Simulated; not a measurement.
Br$_{2}$Sb, doublet, geometry from GFN2-xTB of the parent state (a state made from the parent by changing its charge; the spin is typed, not shown lowest) (all electrons, no relativity); SVWN5/STO-3G.

Here is a job for the program.
Input:
```yaml
crystal:
  periodic: [false, false, false]
  atoms:
    - {symbol: Sb, position_ang: [0.80022647, 0.43653749, 0.25183252]}
    - {symbol: Br, position_ang: [-0.95108613, 1.05498921, -1.39399681]}
    - {symbol: Br, position_ang: [-0.21495815, -1.69108670, 1.02704085]}
basis:
  gaussian:
    orbitals: STO-3G
hamiltonian:
  xc: {name: SVWN5}
magnetization: {spin_polarized: false, initial_magnetization: 1}
```

The log (banner, timings and long lists left out):

```
Functional definition: SVWN5
627 factors; integrals over basis functions are off by at most 1.5e-5 eV
mean field evaluation 1: about -308362.3811 eV, gradient 8.3e0 eV
mean field evaluation 2: about -308362.3772 eV, gradient 8.3e0 eV
mean field evaluation 4: about -308362.8880 eV, gradient 1.5e0 eV
mean field evaluation 8: about -308362.9052 eV, gradient 1.2e-2 eV
mean field evaluation 16: about -308329.3566 eV, gradient 4.5e1 eV
mean field -308362.90522824 eV, -11332.1277512535 hartree, gradient 1.1e-5 eV, S^2 0.750000; 0 other end points of the search recorded, 0 dependent functions left out
reference -308362.90524236 eV, -11332.1277517726 hartree; 61, 60 occupied and 2, 3 virtual orbitals, 627 factors
Total energy: -308362.90524236 eV, -11332.1277517726 hartree
```
